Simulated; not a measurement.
Reactions of CH₅FGeOSi (`FC1O[SiH]1[GeH3]`).

Gas-phase electronic energies from the program, PBE0-D4/def2-TZVP geometries. CCSD(T)/CBS is the MP2 limit (def2-TZVPP, def2-QZVPP) plus CCSD(T) − MP2 in def2-TZVPP, frozen cores. This one scheme is used for every species. Functionals use def2-TZVPP. For As, Ge outer-core shells are correlated without core-valence functions, which leaves a few kJ/mol of doubt a bond. Scalar relativity is left out up to krypton. Each species was taken in one conformer, which may not be the lowest.

| reaction | CCSD(T)/CBS(def2) (kcal/mol) |
| --- | --- |
| `F[C@H]1O[Si@H]1[GeH3]` + `O[AsH2]` → `O[AsH][GeH3]` + `FC1O[SiH2]1` | ? |
| `F[C@H]1O[Si@H]1[GeH3]` + `NB(O)F` → `OB(F)[NH][GeH3]` + `FC1O[SiH2]1` | 1.7 |
| `F[C@H]1O[Si@H]1[GeH3]` + `[CH3][AlH][SH]` → `[CH3][AlH][S][GeH3]` + `FC1O[SiH2]1` | -6.7 |
| `F[C@H]1O[Si@H]1[GeH3]` + `[OH][GeH2][F]` → `[F][GeH2][O][GeH3]` + `FC1O[SiH2]1` | -2.7 |
| `F[C@H]1O[Si@H]1[GeH3]` + `N=C=S` → `S=C=[N][GeH3]` + `FC1O[SiH2]1` | -6.8 |

Fill in the missing values. (Best estimate.)

The calculation gave: `F[C@H]1O[Si@H]1[GeH3]` + `O[AsH2]` → `O[AsH][GeH3]` + `FC1O[SiH2]1`: -2.6 kcal/mol.

Largest T1 diagnostic: 0.019, for `N=C=S`.

Wall times of runs on species here (4 to 11 atoms): PBE0-D4/def2-TZVPP single point (12 runs), 1.1 to 3.9 s each; PBE0-D4/def2-TZVP vibrational analysis (10 runs), 20 s to 3 min each. They ran on 2 to 4 threads of various AMD EPYC and Arm Neoverse processors (where recorded). Some hosts were shared with other jobs. The program was a development build.
